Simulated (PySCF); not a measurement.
## Correlation energy of Po(72+) (polonium, charge +72)

Starting occupation: [Ne] 3s2. Computed with PySCF 2.14 in an uncontracted even-tempered set (17 s from 9.4 bohr⁻², ratio 2.6; 14 p from 12 bohr⁻², ratio 2.6; 6 d from 13 bohr⁻², ratio 2.8; 4 f from 170 bohr⁻², ratio 2.8), with X2C-1e with screened-nucleus spin-orbit coupling, Gaussian nucleus. Frozen: 1s2; 10 electrons correlated; the 46 highest virtual spinors left out.

MP2 pair energies summed by pair of shells (mhartree):

```tsv
pair	energy	share (%)
3s1/2-3s1/2	-119.33	23.0
2p1/2-2p3/2	-107.78	20.7
2p3/2-2p3/2	-100.83	19.4
2p3/2-3s1/2	-50.79	9.8
2p3/2-2s1/2	-45.60	8.8
2p1/2-2p1/2	-25.96	5.0
2p1/2-2s1/2	-25.66	4.9
2p1/2-3s1/2	-20.78	4.0
2s1/2-2s1/2	-12.60	2.4
2s1/2-3s1/2	-10.44	2.0
```

Total MP2 correlation energy: -519.75 mhartree.

The virtual space was cut to 56 spinors, which keep -455.33 of the -519.75 mhartree of MP2 correlation.

```tsv
level	correlation energy (mhartree)
CCSD	-489.83
(T)	-0.55
CCSD(T)	-490.38
```

Diagnostics: T1 = 6.9e-05, largest double amplitude 0.078.

Cost of the coupled-cluster step: of the order of 30 core-seconds, for 10 occupied and 56 virtual spinors.

Iterations:

```
Init t2, MP2 energy = -0.455331837635347
CCSD nocc = 10, nmo = 66
Init t2, MP2 energy = -0.455331837635347
Init E_corr(GCCSD) = -0.455331837635347
cycle = 1  E_corr(GCCSD) = -0.478170833975779  dE = -0.0228389963  norm(t1,t2) = 0.0171834
cycle = 2  E_corr(GCCSD) = -0.48547094423975  dE = -0.00730011026  norm(t1,t2) = 0.00650412
cycle = 3  E_corr(GCCSD) = -0.489841022584372  dE = -0.00437007834  norm(t1,t2) = 0.00250095
cycle = 4  E_corr(GCCSD) = -0.489828487614102  dE = 1.25349703e-05  norm(t1,t2) = 1.23755e-05
cycle = 5  E_corr(GCCSD) = -0.489828896692709  dE = -4.09078607e-07  norm(t1,t2) = 2.86194e-07
cycle = 6  E_corr(GCCSD) = -0.489828869487556  dE = 2.72051532e-08  norm(t1,t2) = 2.57117e-08
cycle = 7  E_corr(GCCSD) = -0.489828861714357  dE = 7.77319914e-09  norm(t1,t2) = 1.14057e-08
GCCSD converged
E(GCCSD) = -15424.27495374121  E_corr = -0.489828861714357
```

The coupled-cluster values are those of the cut space; adding the MP2 remainder, -64.42 mhartree, estimates the full space.

At this charge the one-electron X2C treatment keeps the bare 1/r₁₂, with no two-electron picture change or Breit term. The effect here is smaller than on the frozen 1s shell.
